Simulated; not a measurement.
Species: the californium ion Cf45+. Configuration: [Kr] 4d10 4f7.

Method: non-relativistic Kohn-Sham, PBE, spin-polarised, spherical densities, point nucleus; open shells are filled with parallel spins first (spin-orbit coupling, left out, can overturn this in heavy ions); relativity is left out, which matters for an element this heavy; computed with a radial shooting solver on a logarithmic mesh with Libxc functionals.

Energy parts (hartree):
part                       energy
total                 -28597.0769
kinetic                28593.7878
electron-nucleus      -63957.3835
Hartree                 7172.4396
exchange-correlation    -405.9208

Orbitals (lengths in bohr, moments of r in powers of bohr; <r^-3> diverges for s and p1/2; r(max) is where P^2 peaks):
orbital  occ.  eigenvalue (hartree)      <r>   r(max)  <r^-3>      <r^2>
1s up       1             -4278.849  0.01542  0.01024       -  0.0003177
1s down     1             -4278.850  0.01542  0.01024       -  0.0003177
2s up       1             -808.5164  0.06438  0.05532       -   0.004853
2s down     1             -808.4765  0.06438  0.05532       -   0.004852
2p up       3             -786.1062  0.05425  0.04278   34290   0.003557
2p down     3             -786.0832  0.05424  0.04277   34300   0.003556
3s up       1             -257.8593   0.1586   0.1486       -    0.02863
3s down     1             -257.2590   0.1585   0.1484       -    0.02858
3p up       3             -246.8849   0.1502   0.1390    7963    0.02601
3p down     3             -246.3444   0.1500   0.1388    7989    0.02595
3d up       5             -226.4558   0.1298   0.1080    1456    0.01954
3d down     5             -226.0752   0.1296   0.1079    1461    0.01948
4s up       1             -111.0298   0.3210   0.3133       -     0.1156
4s down     1             -110.5318   0.3216   0.3136       -     0.1160
4p up       3             -105.8601   0.3174   0.3085    2393     0.1138
4p down     3             -105.3524   0.3181   0.3088    2373     0.1142
4d up       5             -96.35816   0.3067   0.2928   416.8     0.1074
4d down     5             -95.81097   0.3075   0.2932   412.8     0.1080
4f up       7             -83.71827   0.2805   0.2393   116.4    0.08947
4f down     0             -83.03945   0.2815   0.2399   115.8    0.09019
5s up       0             -61.47394   0.5619   0.5729       -     0.3516
5s down     0             -61.27145   0.5632   0.5742       -     0.3531
5p up       0             -58.99920   0.5653   0.5762   942.1     0.3572
5p down     0             -58.79589   0.5667   0.5776   934.6     0.3589

The highest occupied level is 4f up at -2278.1 eV. The density falls to 0.001 e/bohr^3 at r = 0.91 bohr.

Cost: the calculation behind this took 0.18 s on one thread (processor not recorded).
